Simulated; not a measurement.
Results of a calculation; reference values are marked as such.
Ti3+, 19 electrons, occupied as [Ar] 3d1 (the NIST ground configuration). Level of theory: Dirac Kohn-Sham, BLYP, spin-unpolarised, spherical densities, point nucleus; open shells are shared between the two j in proportion to 2j + 1; speed of light set to 274.072 atomic units (2 times the physical value, a model run) (a radial shooting solver on a logarithmic mesh with Libxc functionals).

Normalised radial functions P(r) = r R(r) (large component), r in bohr:

r,3s1/2,3p1/2,3d3/2
0.003283,0.0688,0.0013,0.0000
0.004207,0.0862,0.0022,0.0000
0.005348,0.1068,0.0034,0.0000
0.006798,0.1312,0.0054,0.0000
0.008642,0.1597,0.0084,0.0000
0.01099,0.1921,0.0132,0.0001
0.01408,0.2286,0.0209,0.0002
0.0179,0.2647,0.0322,0.0004
0.02275,0.2978,0.0492,0.0007
0.02892,0.3219,0.0742,0.0014
0.03706,0.3283,0.1113,0.0028
0.04712,0.3054,0.1610,0.0055
0.0599,0.2418,0.2264,0.0103
0.07614,0.1279,0.3068,0.0190
0.0968,-0.0374,0.3964,0.0343
0.124,-0.2460,0.4838,0.0611
0.1577,-0.4441,0.5375,0.1033
0.2005,-0.5741,0.5259,0.1676
0.2548,-0.5614,0.4124,0.2591
0.3266,-0.3419,0.1657,0.3840
0.4151,0.0593,-0.1823,0.5274
0.5278,0.5452,-0.5709,0.6752
0.6709,0.9502,-0.8947,0.8001
0.8529,1.1196,-1.0471,0.8676
1.093,0.9968,-0.9750,0.8482
1.389,0.6920,-0.7364,0.7428
1.766,0.3703,-0.4467,0.5759
2.245,0.1475,-0.2112,0.3862
2.877,0.0392,-0.0710,0.2100
3.658,0.0069,-0.0166,0.0893
4.65,0.0007,-0.0024,0.0271

3s1/2: eigenvalue -94.174 eV, 2 radial nodes at r = 0.0922, 0.403 bohr, <r> = 0.997 bohr, 90 % of the charge inside 1.49 bohr. 3p1/2: eigenvalue -70.822 eV, 1 radial node at r = 0.369 bohr, <r> = 1.06 bohr, 90 % of the charge inside 1.62 bohr. 3d3/2: eigenvalue -34.825 eV, 0 radial nodes, <r> = 1.27 bohr, 90 % of the charge inside 2.10 bohr.

Time and hardware: the calculation behind this took 0.08 s of wall time on one thread (processor not recorded).
